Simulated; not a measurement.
Two isomers of C2H9GeN: A = `C[NH][GeH2][CH3]`, B = `CC[NH][GeH3]`.

Gas-phase electronic energies from the program, PBE0-D4/def2-TZVP geometries. CCSD(T)/CBS adds triple-zeta CCSD(T) − MP2 to the extrapolated MP2 energy (def2 sets, frozen cores). Functionals use def2-TZVPP. B3LYP here is the variant with VWN-RPA as its local correlation; programs differ in this. For Ge outer-core shells are correlated without core-valence functions, which leaves a few kJ/mol of doubt a bond. Scalar relativity is left out up to krypton. One conformer a species, not always the lowest.

Q: Which is lower in electronic energy at CCSD(T)/CBS, and by how much? (Estimate.)

A: the program gave: A, by 25.2 kJ/mol.

Q: Give E(B) − E(A) in kJ/mol with CCSD(T)/def2-SVP, PBE0-D4, B2PLYP, BLYP-D4, ωB97M-V, B3LYP, PBE-D4. (Best estimate.)

A: the program gave: CCSD(T)/def2-SVP 10.1, PBE0-D4 23.3, B2PLYP 24.5, BLYP-D4 23.7, ωB97M-V 24.1, B3LYP 23.1, PBE-D4 23.3. None reverses the order clearly.

Q: Does the order hold for the free energy at 298.15 K (harmonic terms from PBE0-D4)? (An estimate is asked.)

A: the program gave: Yes: G(B) − G(A) = +25.1 kJ/mol, for one conformer each.

Largest T1 diagnostic: 0.010.

Leaving LDA and LC-ωPBE aside and taking each functional with its dispersion term where it has one, the values, not all of them listed here, spread over 5.7 kJ/mol, from B97M-V to B2PLYP. LDA lies −6.5 kJ/mol from PBE without D4. At CCSD(T), def2-SVP lies −15.0 kJ/mol from the extrapolated value and def2-TZVPP +0.3 kJ/mol.

Wall-clock times of runs on species here (13 atoms): BLYP-D4/def2-TZVPP single point (2 runs), 2.3 to 4.3 s each on 2 to 4 threads; CCSD(T)/def2-TZVPP single point (2 runs), 6 s to 4.8 min each on 2 to 4 threads, plus one NVIDIA H100 GPU for one of the runs. They ran on AMD EPYC 7R13 or Arm Neoverse V1. The hosts and some GPUs were shared, so the times are rough. The program was a development build.
